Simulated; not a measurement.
Ta XXXIX, configuration [Ar] 3d10 4s2 4p5 (the NIST ground configuration).

Method: Dirac Kohn-Sham, BP86, spin-unpolarised, spherical densities, point nucleus; open shells fill j = l - 1/2 first; computed with a radial shooting solver on a logarithmic mesh with Libxc functionals.

Energy parts (eV):
part                      energy
total                 -401498.41
kinetic                453850.45
electron-nucleus      -938120.50
Hartree                 89669.64
exchange-correlation    -6898.00

Orbitals (lengths in bohr, moments of r in powers of bohr; r(max) is where P^2 peaks):
1s1/2: occ. 2; eigenvalue (eV) -68972.74; r(max) 0.01167; small-component weight 7.56e-02
2s1/2: occ. 2; eigenvalue (eV) -13234.31; r(max) 0.06701; small-component weight 1.71e-02
2p1/2: occ. 2; eigenvalue (eV) -12724.74; r(max) 0.04991; small-component weight 1.72e-02
2p3/2: occ. 4; eigenvalue (eV) -11452.38; r(max) 0.05663; small-component weight 1.56e-02
3s1/2: occ. 2; eigenvalue (eV) -4266.861; r(max) 0.1877; small-component weight 5.76e-03
3p1/2: occ. 2; eigenvalue (eV) -4044.591; r(max) 0.1758; small-component weight 5.70e-03
3p3/2: occ. 4; eigenvalue (eV) -3762.366; r(max) 0.1893; small-component weight 5.25e-03
3d3/2: occ. 4; eigenvalue (eV) -3394.533; r(max) 0.1481; small-component weight 5.12e-03
3d5/2: occ. 6; eigenvalue (eV) -3332.462; r(max) 0.1518; small-component weight 4.99e-03
4s1/2: occ. 2; eigenvalue (eV) -1962.099; r(max) 0.4031; small-component weight 2.43e-03
4p1/2: occ. 2; eigenvalue (eV) -1867.283; r(max) 0.3990; small-component weight 2.37e-03
4p3/2: occ. 3; eigenvalue (eV) -1778.510; r(max) 0.4207; small-component weight 2.24e-03
4d3/2: occ. 0; eigenvalue (eV) -1626.321; r(max) 0.4042; small-component weight 2.11e-03
4d5/2: occ. 0; eigenvalue (eV) -1607.097; r(max) 0.4103; small-component weight 2.08e-03
4f5/2: occ. 0; eigenvalue (eV) -1432.224; r(max) 0.3402; small-component weight 1.82e-03
4f7/2: occ. 0; eigenvalue (eV) -1426.869; r(max) 0.3425; small-component weight 1.81e-03
5s1/2: occ. 0; eigenvalue (eV) -1121.975; r(max) 0.7223; small-component weight 1.31e-03
5p1/2: occ. 0; eigenvalue (eV) -1076.932; r(max) 0.7281; small-component weight 1.28e-03
5p3/2: occ. 0; eigenvalue (eV) -1038.242; r(max) 0.7582; small-component weight 1.22e-03

The highest occupied level is 4p3/2 at -1778.5 eV. The density falls to 0.001 e/bohr^3 at r = 1.05 bohr.

Run on one thread of a shared host, so times are rough (Arm Neoverse V2): 0.1 s of CPU time, 0.1 s wall, 14 iterations on 2476 mesh points.
